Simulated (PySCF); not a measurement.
One ligand changed at a time: L-Ag-X. Gas-phase values, no solvent. One relaxed conformer stands for each flexible species; it need not be the lowest. Multiplicities are imposed; where one is given, others were not computed. In the def2 sets, heavy atoms carry core potentials. All members: neutral, multiplicity 1. Level: TPSSh-D3(BJ)/def2-TZVP // r2SCAN-D4/def2-SVP (PySCF), beside PBE-D3(BJ)/def2-TZVP // r2SCAN-D4/def2-SVP (PySCF) at the same geometries. 

| species | HOMO–LUMO gap, PBE (eV) | HOMO–LUMO gap, TPSSh-D3(BJ) (eV) |
|---|---|---|
| [Ag(CO)(OH)] | 2.60 | 3.57 |
| [Ag(C2H4)(CH3)] | 2.62 | 3.43 |
| [Ag(CNH)(H)] | 2.91 | 3.85 |
| [Ag(CO)(CN)] | 3.06 | withheld |
| [Ag(C2H4)(CN)] | 3.35 | 4.42 |
| [Ag(NH3)(F)] | 3.76 | 4.77 |

Task: Fit y = a + b·x, y being the HOMO–LUMO gap at the first level, to the 5 complete rows by least squares, with x = the PBE value in eV. Give a, b and the rms residual, and predict the withheld value.

Result: Means of the 5 rows: x̄ = 3.048, ȳ = 4.008 eV. Σ(x − x̄)² = 1.0011 and Σ(x − x̄)(y − ȳ) = 1.1324, so b = 1.131 and a = ȳ − b·x̄ = 0.561 eV. The rms residual is 0.064 eV. At x = 3.06 the line gives 4.02 eV. The run for [Ag(CO)(CN)] gave 4.16 eV, so the line is off by 0.14 eV, more than twice the rms residual.

Codes: PySCF.
